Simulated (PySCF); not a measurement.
**Magnetisability: `CCS[SiH2]COC`, C$_{4}$H$_{12}$OSSi**

Geometry:
```json
{"atom": "C1", "x (Å)": "3.512", "y (Å)": "0.483", "z (Å)": "-0.549"}
{"atom": "C2", "x (Å)": "2.886", "y (Å)": "-0.842", "z (Å)": "-0.163"}
{"atom": "S3", "x (Å)": "1.447", "y (Å)": "-0.634", "z (Å)": "0.952"}
{"atom": "Si4", "x (Å)": "-0.086", "y (Å)": "-0.111", "z (Å)": "-0.449"}
{"atom": "C5", "x (Å)": "-1.704", "y (Å)": "-0.032", "z (Å)": "0.531"}
{"atom": "O6", "x (Å)": "-2.699", "y (Å)": "0.245", "z (Å)": "-0.432"}
{"atom": "C7", "x (Å)": "-3.987", "y (Å)": "0.355", "z (Å)": "0.117"}
{"atom": "H8", "x (Å)": "4.401", "y (Å)": "0.308", "z (Å)": "-1.153"}
{"atom": "H9", "x (Å)": "2.813", "y (Å)": "1.085", "z (Å)": "-1.123"}
{"atom": "H10", "x (Å)": "3.798", "y (Å)": "1.036", "z (Å)": "0.341"}
{"atom": "H11", "x (Å)": "2.549", "y (Å)": "-1.396", "z (Å)": "-1.037"}
{"atom": "H12", "x (Å)": "3.590", "y (Å)": "-1.453", "z (Å)": "0.399"}
{"atom": "H13", "x (Å)": "-0.132", "y (Å)": "-1.158", "z (Å)": "-1.468"}
{"atom": "H14", "x (Å)": "0.201", "y (Å)": "1.187", "z (Å)": "-1.058"}
{"atom": "H15", "x (Å)": "-1.685", "y (Å)": "0.755", "z (Å)": "1.298"}
{"atom": "H16", "x (Å)": "-1.925", "y (Å)": "-0.975", "z (Å)": "1.049"}
{"atom": "H17", "x (Å)": "-4.038", "y (Å)": "1.178", "z (Å)": "0.841"}
{"atom": "H18", "x (Å)": "-4.281", "y (Å)": "-0.574", "z (Å)": "0.622"}
{"atom": "H19", "x (Å)": "-4.668", "y (Å)": "0.553", "z (Å)": "-0.708"}
```

Method: GIAO HCTH407/6-31G magnetisability, rotational g tensor and spin-rotation constants, non-relativistic, gas phase (PySCF 2.14.0). Geometry: GFN2-xTB.

(1) How diamagnetic is it, and how anisotropic?

(2) Split it along the inertial axes a, b, c into diamagnetic and paramagnetic parts about the centre of mass, with the quadrupole moment.

(3) And the rotational g tensor?

## Answers

(1) Isotropic -1552 × 10⁻³⁰ J/T², or -93.5 × 10⁻⁶ cm³/mol; principal values -1633, -1544, -1479 × 10⁻³⁰ J/T², anisotropy 134 × 10⁻³⁰ J/T² (root of half the summed squared differences of the principal values). The susceptibility is in cgs units.

(2) 
```csv
axis,χ (10⁻⁶ cm³/mol),diamagnetic (10⁻⁶ cm³/mol),paramagnetic (10⁻⁶ cm³/mol),summed x² of all electrons (Å²),quadrupole Θ (D Å)
a,-97.6,-347.8,250.2,465.4,+13.50
b,-93.7,-2096.7,2003.0,53.2,-8.57
c,-89.2,-2200.0,2110.9,28.8,-4.93
```
Anisotropies 2χaa − χbb − χcc = -12.3 and 2χbb − χaa − χcc = -0.6 × 10⁻⁶ cm³/mol. Θ is traceless in Buckingham's convention.

(3) 
| axis | rotational constant (GHz) | g | nuclear part | electronic part |
| --- | --- | --- | --- | --- |
| a | 5.7940 | -0.0325 | 0.6486 | -0.6812 |
| b | 0.6252 | -0.0008 | 0.5875 | -0.5883 |
| c | 0.5916 | -0.0026 | 0.5841 | -0.5867 |

Asymmetric top; isotopes 12C, 1H, 16O, 32S, 28Si; no vibrational averaging.

Run time: a run of the PySCF calculation behind this (19 atoms in its input) took 22 s (wall time) on one thread of Arm Neoverse V1, with a peak memory of 0.47 GiB. The host was shared with other jobs.
